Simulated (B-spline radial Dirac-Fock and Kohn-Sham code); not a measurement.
Model: multi-electron Dirac-Fock with separately optimised hole states, Breit and Lamb-shift corrections added in first order. Program: an atomic code on a B-spline grid. Correlation and solid-state effects are left out.

**Question.** Identify the element and charge state from the binding energies below (tabulated ground configuration; the least bound level is included).

| level | binding energy (eV) |
| --- | --- |
| L1 | 7400.0 |
| L2 | 7001.2 |
| L3 | 6524.5 |
| M3 | 1782.4 |
| M4 | 1492.3 |
| M5 | 1471.9 |
| N4,5 | 586.5 |

**Answer.** Pr²⁰⁺: Z = 59 with 39 electrons, [Kr] 4d3.

**Question.** Identify the element and charge state from the binding energies below (tabulated ground configuration; the least bound level is included).

| level | binding energy (eV) |
| --- | --- |
| K | 113619.9 |
| L3 | 17735.6 |
| M3 | 5154.2 |
| M4 | 4590.0 |
| N1 | 2320.3 |
| N5 | 1631.2 |
| N6,7 | 1287.7 |

**Answer.** Pa³²⁺: Z = 91 with 59 electrons, [Kr] 4d10 4f13. The hydrogen-like estimate √(E/Ry) = 91.4 for the K level lies 0.4 above Z (screening lowers it, relativity raises it); the outermost level, at 1287.7 eV, fixes the charge.

Values without a named source are computed, but for edge energies of neutral atoms, which are taken from tables.
